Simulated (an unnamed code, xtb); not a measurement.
# Ranking isomers of CHNaOSn

3 gas-phase structures of CHNaOSn, found in a search over its isomers (lower ones may exist). Each was relaxed with GFN2-xTB:

A. `O=[C]([Na])[SnH]`, a triplet
B. a singlet given by its coordinates
C. a triplet given by its coordinates

C (Å):

```xyz
5

C     2.1820    2.1958   -0.8741
Na    1.0235    1.5396    1.5024
O     1.3403    2.7154   -0.0968
Sn    3.1232    0.2857   -0.4727
H     2.4005    2.7980   -1.7815
```

Close contacts (Å): C1–Na2 2.72, C1–O3 1.26, C1–Sn4 2.17, Na2–O3 2.01, Na2–Sn4 3.14, C1–H5 1.11.

B (Å):

```tsv
atom	x (Å)	y (Å)	z (Å)
C	1.1331	2.3473	-0.2451
Na	3.8685	2.3600	0.7883
O	0.1545	2.5585	0.3602
Sn	2.4945	1.8644	-1.7407
H	2.4395	0.2791	-0.8496
```

Close contacts (Å): C1–Na2 2.92, C1–O3 1.17, C1–Sn4 2.08, Na2–Sn4 2.92, Sn4–H5 1.82.

Question: Estimate their order in r2SCAN-D4/def2-SVP energy at these geometries, lowest first.

Answer: Calculated order at r2SCAN-D4/def2-SVP: C (0.000), B (0.003), A (0.896) eV. Less than 1 kcal/mol parts C and B, so the order within that pair means little. CCSD(T)/def2-TZVPP after further relaxation puts B lowest instead.

Energies above the lowest of each column, in eV; the last columns are at BLYP-D3(BJ)/def2-SVP geometries and were run for some of them only (a dash: not run or not comparable):

```json
{"structure": "C", "HF/STO-3G": "0.000", "r2SCAN-D4/def2-SVP": "0.000", "BLYP-D3(BJ)/def2-SVP": "0.296", "CCSD(T)/def2-TZVPP": "0.172"}
{"structure": "B", "HF/STO-3G": "1.460", "r2SCAN-D4/def2-SVP": "0.003", "BLYP-D3(BJ)/def2-SVP": "0.000", "CCSD(T)/def2-TZVPP": "0.000"}
{"structure": "A", "HF/STO-3G": "1.883", "r2SCAN-D4/def2-SVP": "0.896", "BLYP-D3(BJ)/def2-SVP": "–", "CCSD(T)/def2-TZVPP": "–"}
```

CCSD(T)/def2-TZVPP puts B lowest of those it was run on; HF/STO-3G picks C. CCSD(T)/def2-TZVPP orders those it was run on as B (0.000), C (0.172) eV. Some further structures that were screened fall inside this span and aren't listed. Flexible structures stand in one conformer each, not always the lowest. Frequencies (BLYP-D3(BJ)/def2-SVP) were run for B, C alone. GFN2-xTB has no spin polarisation and isn't compared across spin states. Open shells are spin-unrestricted, some with notable spin contamination. Atoms past krypton carry core potentials in the def2 sets, without spin–orbit terms.

Programs: unnamed code, xtb 6.7.1.

Wall-clock times with 5 atoms in the input: unnamed code (12 runs), 1.8 s to 6.1 min each. They ran on one thread of Intel Xeon at 2.5 GHz (Skylake/Cascade Lake). The hosts were shared, and the unnamed code was a development build.
